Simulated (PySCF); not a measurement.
# Correlation energy of No⁸⁶⁺ (nobelium, charge +86)

[Ne] 3s2 3p4, high-spin 3P determinant. Calculation: PySCF 2.14, in an even-tempered Gaussian basis (16 s from 32 bohr⁻², ratio 2.5; 10 p from 42 bohr⁻², ratio 2.5; 4 d from 160 bohr⁻², ratio 2.7; 4 f from 250 bohr⁻², ratio 2.7); the non-relativistic Hamiltonian (point nucleus). Frozen: 1s2; 14 electrons correlated; the 17 highest virtual orbitals of each spin left out.

| level | correlation energy (mhartree) |
| --- | --- |
| CCSD | -607.01 |
| (T) | -0.61 |
| CCSD(T) | -607.62 |

Diagnostics: T1 = 0.00031, D1 = 0.0015, largest double amplitude 0.016.

A non-relativistic calculation at this Z misses sizeable relativistic shifts. Spin-orbit coupling is strong in this species (close to jj coupling), so the high-spin LS determinant is a model state, not a physical level.

Cost of the coupled-cluster step: about 40 core-seconds, for 14 correlated electrons.

Iterations:

```
CC2 = 0
CCSD nocc = (np.int64(8), np.int64(6)), nmo = (76, 76)
frozen orbitals [[0, 77, 78, 79, 80, 81, 82, 83, 84, 85, 86, 87, 88, 89, 90, 91, 92, 93], [0, 77, 78, 79, 80, 81, 82, 83, 84, 85, 86, 87, 88, 89, 90, 91, 92, 93]]
max_cycle = 100
direct = 0
conv_tol = 1e-08
conv_tol_normt = 1e-06
diis_space = 8
diis_start_cycle = 0
Init t2, MP2 energy = -0.588311204668745
Init E_corr(UCCSD) = -0.588311204668891
cycle = 1  E_corr(UCCSD) = -0.604008883574475  dE = -0.0156976789  norm(t1,t2) = 0.00607803
cycle = 2  E_corr(UCCSD) = -0.60650452375301  dE = -0.00249564018  norm(t1,t2) = 0.00108621
cycle = 3  E_corr(UCCSD) = -0.607014407553114  dE = -0.0005098838  norm(t1,t2) = 0.000206416
cycle = 4  E_corr(UCCSD) = -0.607009710396704  dE = 4.69715641e-06  norm(t1,t2) = 5.98289e-06
cycle = 5  E_corr(UCCSD) = -0.607009790256846  dE = -7.98601426e-08  norm(t1,t2) = 3.17576e-07
cycle = 6  E_corr(UCCSD) = -0.607009791261879  dE = -1.0050325e-09  norm(t1,t2) = 1.02259e-08
UCCSD converged
E(UCCSD) = -22763.24749196288  E_corr = -0.6070097912618789
UCCSD(T) correction = -0.00061330186617019
```

At this charge a non-relativistic calculation is a model, useful for the Z dependence of the correlation energy.

Spin-orbit coupling is strong in this species, so the high-spin LS determinant is a model state.
